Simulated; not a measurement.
Wavefunction ladder for C$_{2}$H$_{4}$ClFSi$_{2}$ (`F[SiH2]C#C[SiH2]Cl`)

```xyz
10

F     0.7089    2.4449   -2.1801
Si    1.4691    1.6703   -1.0121
C     0.3360    0.4389   -0.2908
C    -0.3944   -0.3907    0.2112
Si   -1.5092   -1.6285    0.9484
Cl   -0.5214   -2.6041    2.4529
H     1.8578    2.6503    0.0236
H     2.6415    0.9827   -1.5923
H    -2.6901   -0.9485    1.5198
H    -1.8980   -2.6152   -0.0806
```

Charge 0, multiplicity 1. All single points use the PBE0-D4/def2-TZVP geometry. Frozen core, restricted reference, the Gaussian-basis code of the program. CBS rows extrapolate triple and quadruple zeta; past MP2 they add the triple-zeta difference.

```tsv
basis	HF (Eh)	MP2 corr.
def2-SVP	-1214.47500	-0.74759
def2-TZVPP	-1215.06648	-0.96754
def2-QZVPP	-1215.10545	-1.04940
```

(1) Estimate the CCSD correlation energy and the (T) correction in each basis where they were run (hartree).

Results:

(1) 
```json
{"basis": "def2-SVP", "CCSD corr.": "-0.79829", "(T)": "-0.02364"}
{"basis": "def2-TZVPP", "CCSD corr.": "-1.01497", "(T)": "-0.04281"}
{"basis": "CBS(def2)", "CCSD corr.": "-1.15747", "(T)": "as TZ"}
```

Wall times of runs on this molecule (10 atoms): PBE0-D4/def2-SVP single point, 1.8 s; PBE0-D4/def2-QZVPP single point, 14 s; PBE0-D4/def2-TZVP relaxation, 31 s; PBE0-D4/def2-TZVP vibrational analysis, 4 min. They ran on 4 threads of Intel Xeon Platinum 8259CL. The hosts were shared, and the program was a development build.
